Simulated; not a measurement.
All-electron atom: Sn in [Kr] 4d10 5s2 5p2. Calculated with a radial shooting solver on a logarithmic mesh with Libxc functionals: Dirac Kohn-Sham, PBE, spin-unpolarised, spherical densities, finite nucleus; open shells are shared between the two j in proportion to 2j + 1; Fermi nuclear charge, rms radius 4.6519 fm.

Normalised radial functions P(r) = r R(r) (large component), r in bohr:

```
   r/bohr * 5s1/2, o 5p3/2 (the largest magnitude, 0.728, reaches the edge; | marks zero, & curves that meet)
 0.003279                             o *
 0.003817                             o *
 0.004409                             o *
 0.005132                             o *
 0.005927                             o  *
   0.0069                             o  *
 0.007969                             o  *
 0.009277                             o  *
  0.01071                             |o *
  0.01247                             |o *
   0.0144                             |o *
  0.01677                             |o *
  0.01937                             |o *
  0.02255                             | o*
  0.02604                             | &
  0.03031                             |*o
  0.03501                             *  o
  0.04075                            *|  o
  0.04707                           * |   o
  0.05479                         *   |   o
  0.06328                        *    |   o
  0.07367                        *    |   o
  0.08508                       *     |  o
  0.09904                        *    |  o
   0.1144                         *   |o
   0.1332                            *o
   0.1538                           o |*
    0.179                         o   |   *
   0.2068                        o    |      *
   0.2407                       o     |       *
    0.278                       o     |       *
   0.3236                         o   |     *
   0.3737                            o|*
   0.4351                         *   | o
   0.5025                    *        |    o
    0.585                 *           |       o
   0.6756                *            |        o
   0.7865                   *         |        o
   0.9083                         *   |     o
    1.057                             |o  *
    1.221                         o   |           *
    1.422                   o         |                   *
    1.642              o              |                        *
    1.911          o                  |                          *
    2.207        o                    |                          *
     2.57       o                     |                       *
    2.968       o                     |                   *
    3.455         o                   |              *
     3.99            o                |          *
    4.645                o            |      *
    5.364                   o         |   *
    6.245                      o      | *
    7.212                         o   |*
    8.396                           o *
    9.697                            o*
    11.29                            o*
```

5s1/2: eigenvalue -10.541 eV, 4 radial nodes at r = 0.0363, 0.144, 0.390, 0.985 bohr, <r> = 2.40 bohr, 90 % of the charge inside 3.57 bohr. 5p3/2: eigenvalue -3.557 eV, 3 radial nodes at r = 0.130, 0.399, 1.10 bohr, <r> = 3.30 bohr, 90 % of the charge inside 5.11 bohr.

The calculation behind this took 0.13 s (wall time) on one thread of Arm Neoverse V2. The host was shared with other jobs, which can slow a run.
